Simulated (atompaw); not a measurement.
Ac (Z = 89): one change to a PAW (atompaw) potential, before and after

| Item | Value |
| --- | --- |
| Element | Ac |
| Generator | atompaw 4.2.0.5 |
| Type | PAW |
| Functional | LDA (PW92) |
| Relativity | scalar-relativistic |
| Frozen core | [Xe] 4f14 5d10 6s2 |
| Valence charge | 9 |
| Reference configuration | 6p6 6d1 7s2 7p0 |
| Partial waves | 7s (bound): rc 3.00 bohr; 7s channel at 1.5 Ry: rc 3.00 bohr; 6p (bound): rc 2.35 bohr; 7p (bound, empty): rc 2.90 bohr; 6d (bound): rc 3.00 bohr; 6d channel at 1 Ry: rc 3.00 bohr; 5f channel at 0.15 Ry: rc 3.00 bohr; 5f channel at 1.4 Ry: rc 3.00 bohr |
| Local potential | bessel scheme, radius 2.05 bohr |
| Core correction | smooth core density matched at 2.65 bohr |
| Augmentation charge | gaussian compensation charge, radius 2.40 bohr; PAW radius 3.00 bohr; waves and projectors: custom rrkj gramschmidtortho |

Change: augmentation gaussian compensation charge, radius 2.40 bohr; PAW radius 3.00 bohr; waves and projectors: custom polynom2 7 10 vanderbiltortho.

Cutoffs: the cutoffs (Ry, on a coarse ladder) from which the occupation-weighted sum of valence levels, in a spherical-Bessel basis at the reference potential, stays within 10 and 1 mRy of its value at 400 Ry; they do not see the model core or the augmentation charge, which bear on the density cutoff.

Problem. What does the change do?

Solution. The potential gets harder (15 Ry and 21 Ry → 18 Ry and 30 Ry); both files keep a bound ghost (s).

| quantity | base | changed |
| --- | --- | --- |
| cutoff, loose | 15 Ry | 18 Ry |
| cutoff, tight | 21 Ry | 30 Ry |
| loose cutoff by channel (10 mRy a level) | s 10 Ry, p 10 Ry, d 8 Ry | s 6 Ry, p 8 Ry, d 8 Ry |
| bound ghosts | s | s |
| s: phases at 3.01 bohr within 0.05 rad from the reference energy up to (Ry; the scan ends near 5) | 3.2 | 3.4 |
| p: phases at 3.01 bohr within 0.05 rad from the reference energy up to (Ry; the scan ends near 5) | 1.2 | 0.6 |
| d: phases at 3.01 bohr within 0.05 rad from the reference energy up to (Ry; the scan ends near 5) | 3.2 | 3.6 |
| f: phases at 3.01 bohr within 0.05 rad from the reference energy up to (Ry; the scan ends near 5) | 1.8 | 1.9 |
| lowest overlap eigenvalue by channel | s 0.00, p 0.18, d 0.78, f 0.87 | s 0.32, p 0.24, d 0.89, f 1.00 |

 A true bound ghost makes a file unfit for plane-wave use even where its test errors are small: the radial tests pick states by their node count and pass the ghost by. The cutoffs see the waves, projectors and local potential, not the compensation charge or the core.

Timing: of two timed runs behind this, the shorter needed 12 s of wall time and the longer 13 s, on one thread (processor not recorded).
